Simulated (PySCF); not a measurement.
Computed Raman spectrum (relative Raman activity) of a molecule C₂H₅FO₂Si. Geometry optimised at B3LYP-D3(BJ)/def2-SVP. Other conformers were not sampled. Calculation: B3LYP-D3(BJ)/def2-SVP (PySCF). Frequencies are harmonic and unscaled.

| ν (cm⁻¹) | relative intensity |
|---|---|
| 409 | 3.5 |
| 588 | 4.1 |
| 635 | 4.8 |
| 653 | 4.8 |
| 909 | 3.8 |
| 944 | 9.4 |
| 947 | 8.4 |
| 1098 | 5.0 |
| 1125 | 2.2 |
| 1214 | 2.0 |
| 1388 | 3.9 |
| 1543 | 7.5 |
| 2243 | 100 |
| 2254 | 37 |
| 2258 | 41 |
| 3016 | 90 |
| 3080 | 56 |

### Question
Which molecule gave these data?
(A) C[Si@H](F)C(=O)O
(B) O=C(O)C[SiH2]F
(C) O=CC[Si@H](O)F
(D) FC1([SiH3])OCO1

### Answer
D, FC1([SiH3])OCO1
